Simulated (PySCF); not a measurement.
# Ra⁸³⁺: fine-structure interval

Ra⁸³⁺ [He] 2s2 2p1 [2p1/2^1, M_J = 1/2] → Ra⁸³⁺ [He] 2s2 2p1 [2p3/2^1, M_J = 3/2], as a difference of total energies. Computed with PySCF 2.14 in an uncontracted even-tempered set (16 s from 80 bohr⁻², ratio 2.4; 13 p from 100 bohr⁻², ratio 2.4; 5 d from 330 bohr⁻², ratio 2.6; 4 f from 490 bohr⁻², ratio 2.6), with the two-component X2C-1e Hamiltonian. Correlated levels: nothing frozen; the 22 highest virtual spinors dropped. "Screened" scales the spin-orbit matrix elements by Boettger's factors to mimic the two-electron term; Breit and QED terms are absent.

| method | fine-structure interval (cm⁻¹) |
| --- | --- |
| GHF (screened spin-orbit) | 26724000 |
| GMP2 (screened spin-orbit) | 26700000 |
| GHF (bare spin-orbit) | 27466000 |
